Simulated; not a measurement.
`C#[C][Hf]([F])([F])[F]` + HI → `[F][Hf]([F])([F])[I]` + acetylene at 298.15 K and 1 bar (ligand exchange at the Hf–C bond).

Calculated with an electronic-structure code (gas phase, PBE0-D4/def2-TZVP geometries, no zero-point term in ΔE). CBS: MP2 limit from def2 TZ/QZ plus the TZ coupled-cluster correction, frozen cores. This one scheme is used for every species. def2 core potentials past Kr. For Hf, I outer-core shells are correlated without core-valence functions, which leaves a few kJ/mol of doubt a bond.

```tsv
species	CCSD(T)/CBS energy (Eh)	H − E (kJ/mol)	S (J/(mol·K))
`C#[C][Hf]([F])([F])[F]`	-424.18412	87.1	376.1
HI	-298.03592	22.7	206.5
`[F][Hf]([F])([F])[I]`	-645.03670	38.4	371.7
`C#C`	-77.22717	80.8	200.2
```

H − E and S are ideal-gas, rigid-rotor, harmonic terms from PBE0-D4/def2-TZVP. 1 Eh = 2625.50 kJ/mol, R = 8.31446 J/(mol·K).

Question: By hand: ΔE, ΔH, ΔS and ΔG.

Answer: ΔE = (-645.03670) + (-77.22717) − (-424.18412) − (-298.03592) = -0.04383 Eh = -115.1 kJ/mol. Δ(H − E) = 38.4 + 80.8 − 87.1 − 22.7 = 9.4, so ΔH = -105.7 kJ/mol. ΔS = 371.7 + 200.2 − 376.1 − 206.5 = -10.7 J/(mol·K). ΔG = -105.7 − 298.15 × (-10.7)/1000 = -102.5 kJ/mol.

Question: By hand: the equilibrium constant, and the temperature at which ΔG would vanish if ΔH and ΔS stayed fixed.

Answer: log₁₀ K = −ΔG/(RT ln 10) = 18.0. ΔG = 0 at ΔH/ΔS = 9879 K, far beyond where these terms or the molecules hold.

The number of gas molecules stays the same, so ΔS is small and ΔH decides. A doubt of 5 kJ/mol in ΔE shifts log₁₀ K by 0.9 here. These are equilibria of isolated gas molecules and say nothing of rates. Largest T1 diagnostic: 0.016 (customary marks: 0.02 for closed shells, 0.045 for open ones).

Wall times of runs on species here (2 to 7 atoms): PBE0-D4/def2-TZVP relaxation (4 runs), 2 to 23 s each; PBE0-D4/def2-TZVP vibrational analysis (4 runs), 3.6 s to 1.7 min each. They ran on 2 to 4 threads of Arm Neoverse V1 or Arm Neoverse V2 (where recorded). Some hosts were shared with other jobs. The program was a development build.
